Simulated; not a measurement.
A set of 12 reactions (redistribution), with CCSD(T)/CBS values in kJ/mol:

```json
{"reaction": "`[NH2][Al]([NH2])[Br]` + `[F][SnH]([F])[F]` → `[NH2][AlH][Br]` + `[NH2][Sn]([F])([F])[F]`", "ΔE": "82.3"}
{"reaction": "`CC[SiH2]SC` + `[OH][Cd][Br]` → `CC[SiH2]Br` + `C[S][Cd][OH]`", "ΔE": "24.7"}
{"reaction": "`C=C[Si](C)(N)O` + `CCS[SiH3]` → `C[Si](C)(N)O` + `C=CCS[SiH3]`", "ΔE": "-15.5"}
{"reaction": "`[OH][SnH2][SiH2]Cl` + `O=[CH][GeH3]` → `O=[CH][SnH2][OH]` + `Cl[SiH2][GeH3]`", "ΔE": "2.7"}
{"reaction": "`O[SiH2]N[SiH2][SiH3]` + `C[O][Zn][O][SiH3]` → `[SiH3][O][Zn][O][SiH3]` + `C[SiH2]N[SiH2]O`", "ΔE": "-222.8"}
{"reaction": "`C[Se][AlH2]` + `CC[O][SnH2][CH3]` → `[CH3][SnH2][O][AlH2]` + `CC[Se]C`", "ΔE": "-78.6"}
{"reaction": "`C[Si](C)(C)[Al]([F])[F]` + `CC(C)[NH][Ga]([Cl])[Cl]` → `CC(C)[NH][Al]([F])[F]` + `C[Si](C)(C)[Ga]([Cl])[Cl]`", "ΔE": "-72.8"}
{"reaction": "`[BH2][AlH][N](C)[SiH3]` + SiH₄ → `[BH2][AlH2]` + `CN([SiH3])[SiH3]`", "ΔE": "51.1"}
{"reaction": "`C[Si](N)(O)Br` + `N=C(N)BCl` → `N[Si](N)(O)Br` + `CC(=N)BCl`", "ΔE": "-44.7"}
{"reaction": "`CN[SiH](N)O` + `N[SiH2]S[SiH3]` → `N[SiH2]S[SiH](N)O` + `CN[SiH3]`", "ΔE": "0.9"}
{"reaction": "`CB(Cl)B[SiH3]` + `[Cl][GeH2][Cl]` → `[SiH3][BH][GeH2][Cl]` + `CB(Cl)Cl`", "ΔE": "-19.0"}
{"reaction": "`C[SiH]([SiH3])[SeH]` + `B[SiH](O)[SiH3]` → `O[SiH]([SiH3])[SeH]` + `B[SiH](C)[SiH3]`", "ΔE": "-9.3"}
```

Computed with an electronic-structure code on PBE0-D4/def2-TZVP structures; ΔE is electronic, products minus reactants. CCSD(T)/CBS is the MP2 limit (def2-TZVPP, def2-QZVPP) plus CCSD(T) − MP2 in def2-TZVPP, frozen cores. This one scheme is used for every species. Functionals use def2-TZVPP. B3LYP here is the variant with VWN-RPA as its local correlation; programs differ in this. Elements past krypton have def2 core potentials. For Br, Cd, Ga, Ge, Se, Sn outer-core shells are correlated without core-valence functions, which leaves a few kJ/mol of doubt a bond. Scalar relativity is left out up to krypton. One conformer a species, not always the lowest.

Task: Give the mean, mean absolute and largest difference (level minus CCSD(T)/CBS, kJ/mol) for: PBE-D4, r2SCAN-D4, PBE0-D4, ωB97X-V, B2PLYP, PBE, B3LYP, HF/def2-TZVPP, CCSD/def2-TZVPP, CCSD(T)/def2-TZVPP, HF/def2-QZVPP, SCS-MP2/def2-QZVPP, HF/CBS(def2), MP2/CBS(def2). (An estimate is asked.)

Result: Computed: 
```
             level  mean  mean absolute  largest
            PBE-D4   5.2            8.3     37.4
         r2SCAN-D4   2.4            5.7     16.5
           PBE0-D4   4.3            6.2     23.7
           ωB97X-V   2.8            3.5     11.3
            B2PLYP   0.9            2.1      6.8
               PBE   5.5            8.2     34.9
             B3LYP   2.7            4.3     11.0
     HF/def2-TZVPP   2.3            8.6    -18.7
   CCSD/def2-TZVPP   0.4            1.6     -3.4
CCSD(T)/def2-TZVPP   0.3            1.2      2.8
     HF/def2-QZVPP   2.1            9.0    -21.2
SCS-MP2/def2-QZVPP  -1.6            3.1    -12.6
      HF/CBS(def2)   2.1            9.1    -21.6
     MP2/CBS(def2)  -2.7            3.6    -14.8
```

The largest T1 diagnostic in the set is 0.016, for `C[O][Zn][O][SiH3]` (customary mark 0.02).

CCSD(T)/CBS is a level of theory with its own doubt, and the functionals carry their triple-zeta basis error, so these figures describe this set and don't rank the functionals.

Wall times of runs on species here (4 to 16 atoms): PBE-D4/def2-TZVPP single point (48 runs), 0.6 to 39 s each on 2 to 4 threads, plus one NVIDIA H100 GPU for 13 of the runs; r2SCAN-D4/def2-TZVPP single point (48 runs), 1.1 to 29 s each on 2 to 4 threads, plus one NVIDIA H100 GPU for 13 of the runs; wB97X-V/def2-TZVPP single point (48 runs), 1.9 to 27 s each on 2 to 4 threads, plus one NVIDIA H100 GPU for 13 of the runs; CCSD(T)/def2-QZVPP single point (4 runs), 12 s to 3.7 min each on 2 threads, plus one NVIDIA H100 GPU for 2 of the runs; PBE0-D4/def2-TZVP relaxation (48 runs), 2 s to 8.1 min each on 2 to 4 threads, plus one NVIDIA H100 GPU for 14 of the runs; PBE0-D4/def2-TZVP vibrational analysis (31 runs), 9 s to 6.6 min each on 2 to 4 threads, plus one NVIDIA H100 GPU for 5 of the runs. They ran on various AMD EPYC, Arm Neoverse and Intel Xeon processors (where recorded). Some hosts and some GPUs were shared, and the program was a development build.
